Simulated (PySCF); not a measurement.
Compound: Au(SPMe3)(SiH3), C₃H₁₂AuPSSi (singlet state).
Bonds: Au1–S2, Au1–Si16, S2–P3, P3–C4, P3–C5, P3–C6. Hydrogens: H7, H8, H9 on C4; H10, H11, H12 on C5; H13, H14, H15 on C6; H17, H18, H19 on Si16.

Computed with PySCF 2.14.0, PBE0-D3(BJ)/def2-SVP geometry optimisation, gas phase, def2 core potentials past Kr.

**Question.** Give the optimised bond lengths and angles.

**Answer.** 
| bond | length (Å) |
| --- | --- |
| Au1–S2 | 2.499 |
| Au1–Si16 | 2.337 |
| S2–P3 | 1.999 |
| P3–C4, P3–C5, P3–C6 | 1.812 |
| C4–H7 and 8 like bonds | 1.100 |
| Si16–H17, Si16–H18, Si16–H19 | 1.504 |

Bonds in one row agree within 0.01 Å and their mean is given. A selection of angles:
| angle | degrees |
| --- | --- |
| S2–Au1–Si16 | 178.0 |
| Au1–S2–P3 | 93.6 |
| S2–P3–C4 | 113.7 |
| S2–P3–C5 | 109.8 |
| C4–P3–C5 | 106.4 |
| P3–C4–H7 | 110.9 |
| P3–C4–H8 | 108.5 |
| P3–C4–H9 | 108.3 |
| H7–C4–H8 | 110.2 |
| H13–C6–H14 | 108.5 |
| Au1–Si16–H17 | 113.0 |
| H17–Si16–H18 | 105.3 |

Dihedral angles: Au1–S2–P3–C4 62° (synclinal). The mirror-image conformer, all signs reversed, is as good.

S2 (sulfur bonded to Au and P) is bent (angle 93.6°). All 3 C–P bonds measure 1.812 Å. P3 (phosphorus bonded to 3 C and S) is distorted tetrahedral (angles from 106.4° to 113.7°). Si16 (silicon bonded to Au and 3 H) is distorted tetrahedral (angles from 105.3° to 113.3°).

Point group: near Cs, missed by 0.12 Å at most; the miss may be what the optimiser left on a soft mode. Whether it is a minimum is left open (no frequencies).

The run took 2.6 min wall on one thread of an Arm Neoverse V2 (shared host), and the process peaked at 0.88 GiB of memory. This is the geometry optimisation.
